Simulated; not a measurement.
# Ge29H35(CH3)1 nanodot, groups spread as far apart as possible (charge 0, multiplicity 1)

These are the program with PBE-D3(BJ)/def2-SVP values and carry that method's errors.

```
Item                                             Value
--------------------------------------  --------------
HOMO                                          -5.86 eV
dipole moment                                   1.02 D
LUMO                                          -2.00 eV
HOMO–LUMO gap                                  3.86 eV
vertical ionisation energy (Delta-SCF)         7.16 eV
total energy                            -1640252.32 eV
```

Bond lengths (Å): Ge1–Ge2 2.458, Ge1–Ge3 2.461, Ge1–Ge4 2.461, Ge1–Ge5 2.461, Ge2–Ge6 2.462, Ge2–Ge8 2.461, Ge2–Ge11 2.461, Ge3–Ge7 2.461, Ge3–Ge9 2.461, Ge3–Ge12 2.461, Ge4–Ge10 2.461, Ge4–Ge14 2.461, Ge4–Ge15 2.461, Ge5–Ge13 2.461, Ge5–Ge16 2.461, Ge5–Ge17 2.461, Ge6–Ge18 2.456, Ge6–Ge20 2.456, Ge6–C65 1.987, Ge7–Ge18 2.454, Ge7–Ge21 2.454, Ge7–H30 1.562, Ge8–Ge19 2.454, Ge8–Ge22 2.454, Ge8–H31 1.563, Ge9–Ge19 2.454, Ge9–Ge23 2.454, Ge9–H32 1.562, Ge10–Ge20 2.454, Ge10–Ge21 2.454, Ge10–H33 1.562, Ge11–Ge24 2.454, Ge11–Ge25 2.454, Ge11–H34 1.564, Ge12–Ge26 2.454, Ge12–Ge27 2.454, Ge12–H35 1.562, Ge13–Ge22 2.454, Ge13–Ge23 2.454, Ge13–H36 1.562, Ge14–Ge24 2.454, Ge14–Ge28 2.454, Ge14–H37 1.562, Ge15–Ge26 2.454, Ge15–Ge29 2.454, Ge15–H38 1.562, Ge16–Ge25 2.454, Ge16–Ge28 2.454, Ge16–H39 1.562, Ge17–Ge27 2.454, Ge17–Ge29 2.454, Ge17–H40 1.562, Ge18–H41 1.561, Ge18–H42 1.555, Ge19–H43 1.553, Ge19–H44 1.560, Ge20–H45 1.561, Ge20–H46 1.555, Ge21–H47 1.560, Ge21–H48 1.553, Ge22–H49 1.560, Ge22–H50 1.553, Ge23–H51 1.560, Ge23–H52 1.553, Ge24–H53 1.553, Ge24–H54 1.560, Ge25–H55 1.553, Ge25–H56 1.560, Ge26–H57 1.553, Ge26–H58 1.560, Ge27–H59 1.553, Ge27–H60 1.560, Ge28–H61 1.560, Ge28–H62 1.553, Ge29–H63 1.553, Ge29–H64 1.560, C65–H66 1.107, C65–H67 1.107, C65–H68 1.107. Angles (°): Ge2–Ge1–Ge3 109.2, Ge2–Ge1–Ge4 109.2, Ge2–Ge1–Ge5 109.7, Ge3–Ge1–Ge4 109.5, Ge3–Ge1–Ge5 109.6, Ge4–Ge1–Ge5 109.6, Ge1–Ge2–Ge6 110.7, Ge1–Ge2–Ge8 109.1, Ge1–Ge2–Ge11 109.2, Ge6–Ge2–Ge8 109.4, Ge6–Ge2–Ge11 109.3, Ge8–Ge2–Ge11 109.1, Ge1–Ge3–Ge7 109.2, Ge1–Ge3–Ge9 109.2, Ge1–Ge3–Ge12 109.1, Ge7–Ge3–Ge9 109.7, Ge7–Ge3–Ge12 110.0, Ge9–Ge3–Ge12 109.8, Ge1–Ge4–Ge10 109.2, Ge1–Ge4–Ge14 109.2, Ge1–Ge4–Ge15 109.1, Ge10–Ge4–Ge14 109.7, Ge10–Ge4–Ge15 109.9, Ge14–Ge4–Ge15 109.8, Ge1–Ge5–Ge13 109.2, Ge1–Ge5–Ge16 109.2, Ge1–Ge5–Ge17 109.1, Ge13–Ge5–Ge16 109.7, Ge13–Ge5–Ge17 109.8, Ge16–Ge5–Ge17 109.8, Ge2–Ge6–Ge18 111.4, Ge2–Ge6–Ge20 111.4, Ge2–Ge6–C65 108.6, Ge18–Ge6–Ge20 103.1, Ge18–Ge6–C65 111.2, Ge20–Ge6–C65 111.1, Ge3–Ge7–Ge18 112.6, Ge3–Ge7–Ge21 112.3, Ge3–Ge7–H30 108.6, Ge18–Ge7–Ge21 103.8, Ge18–Ge7–H30 109.8, Ge21–Ge7–H30 109.7, Ge2–Ge8–Ge19 112.4, Ge2–Ge8–Ge22 112.8, Ge2–Ge8–H31 108.8, Ge19–Ge8–Ge22 103.7, Ge19–Ge8–H31 109.5, Ge22–Ge8–H31 109.6, Ge3–Ge9–Ge19 112.4, Ge3–Ge9–Ge23 112.5, Ge3–Ge9–H32 108.7, Ge19–Ge9–Ge23 103.8, Ge19–Ge9–H32 109.6, Ge23–Ge9–H32 109.6, Ge4–Ge10–Ge20 112.4, Ge4–Ge10–Ge21 112.4, Ge4–Ge10–H33 108.6, Ge20–Ge10–Ge21 103.9, Ge20–Ge10–H33 109.8, Ge21–Ge10–H33 109.7, Ge2–Ge11–Ge24 112.3, Ge2–Ge11–Ge25 112.9, Ge2–Ge11–H34 108.8, Ge24–Ge11–Ge25 103.7, Ge24–Ge11–H34 109.5, Ge25–Ge11–H34 109.6, Ge3–Ge12–Ge26 112.5, Ge3–Ge12–Ge27 112.4, Ge3–Ge12–H35 108.8, Ge26–Ge12–Ge27 103.8, Ge26–Ge12–H35 109.7, Ge27–Ge12–H35 109.6, Ge5–Ge13–Ge22 112.5, Ge5–Ge13–Ge23 112.4, Ge5–Ge13–H36 108.7, Ge22–Ge13–Ge23 103.8, Ge22–Ge13–H36 109.6, Ge23–Ge13–H36 109.7, Ge4–Ge14–Ge24 112.6, Ge4–Ge14–Ge28 112.4, Ge4–Ge14–H37 108.7, Ge24–Ge14–Ge28 103.8, Ge24–Ge14–H37 109.6, Ge28–Ge14–H37 109.6, Ge4–Ge15–Ge26 112.4, Ge4–Ge15–Ge29 112.5, Ge4–Ge15–H38 108.8, Ge26–Ge15–Ge29 103.7, Ge26–Ge15–H38 109.7, Ge29–Ge15–H38 109.6, Ge5–Ge16–Ge25 112.5, Ge5–Ge16–Ge28 112.4, Ge5–Ge16–H39 108.7, Ge25–Ge16–Ge28 103.9, Ge25–Ge16–H39 109.6, Ge28–Ge16–H39 109.7, Ge5–Ge17–Ge27 112.4, Ge5–Ge17–Ge29 112.5, Ge5–Ge17–H40 108.8, Ge27–Ge17–Ge29 103.7, Ge27–Ge17–H40 109.7, Ge29–Ge17–H40 109.6, Ge6–Ge18–Ge7 110.1, Ge6–Ge18–H41 107.5, Ge6–Ge18–H42 112.4, Ge7–Ge18–H41 107.1, Ge7–Ge18–H42 112.1, H41–Ge18–H42 107.4, Ge8–Ge19–Ge9 109.0, Ge8–Ge19–H43 112.4, Ge8–Ge19–H44 107.6, Ge9–Ge19–H43 112.3, Ge9–Ge19–H44 107.5, H43–Ge19–H44 107.8, Ge6–Ge20–Ge10 110.1, Ge6–Ge20–H45 107.5, Ge6–Ge20–H46 112.4, Ge10–Ge20–H45 107.2, Ge10–Ge20–H46 112.1, H45–Ge20–H46 107.4, Ge7–Ge21–Ge10 109.0, Ge7–Ge21–H47 107.5, Ge7–Ge21–H48 112.4, Ge10–Ge21–H47 107.5, Ge10–Ge21–H48 112.4, H47–Ge21–H48 107.8, Ge8–Ge22–Ge13 109.0, Ge8–Ge22–H49 107.6, Ge8–Ge22–H50 112.4, Ge13–Ge22–H49 107.5, Ge13–Ge22–H50 112.3, H49–Ge22–H50 107.8, Ge9–Ge23–Ge13 109.1, Ge9–Ge23–H51 107.5, Ge9–Ge23–H52 112.3, Ge13–Ge23–H51 107.5, Ge13–Ge23–H52 112.3, H51–Ge23–H52 107.8, Ge11–Ge24–Ge14 109.0, Ge11–Ge24–H53 112.4, Ge11–Ge24–H54 107.6, Ge14–Ge24–H53 112.4, Ge14–Ge24–H54 107.4, H53–Ge24–H54 107.8, Ge11–Ge25–Ge16 109.0, Ge11–Ge25–H55 112.4, Ge11–Ge25–H56 107.6, Ge16–Ge25–H55 112.3, Ge16–Ge25–H56 107.5, H55–Ge25–H56 107.8, Ge12–Ge26–Ge15 109.2, Ge12–Ge26–H57 112.4, Ge12–Ge26–H58 107.4, Ge15–Ge26–H57 112.4, Ge15–Ge26–H58 107.4, H57–Ge26–H58 107.8, Ge12–Ge27–Ge17 109.2, Ge12–Ge27–H59 112.4, Ge12–Ge27–H60 107.4, Ge17–Ge27–H59 112.3, Ge17–Ge27–H60 107.4, H59–Ge27–H60 107.8, Ge14–Ge28–Ge16 109.1, Ge14–Ge28–H61 107.6, Ge14–Ge28–H62 112.3, Ge16–Ge28–H61 107.5, Ge16–Ge28–H62 112.3, H61–Ge28–H62 107.8, Ge15–Ge29–Ge17 109.2, Ge15–Ge29–H63 112.4, Ge15–Ge29–H64 107.4, Ge17–Ge29–H63 112.4, Ge17–Ge29–H64 107.4, H63–Ge29–H64 107.8, Ge6–C65–H66 110.1, Ge6–C65–H67 109.6, Ge6–C65–H68 109.6, H66–C65–H67 109.2, H66–C65–H68 109.2, H67–C65–H68 109.0.
Charge 0, spin multiplicity 1.
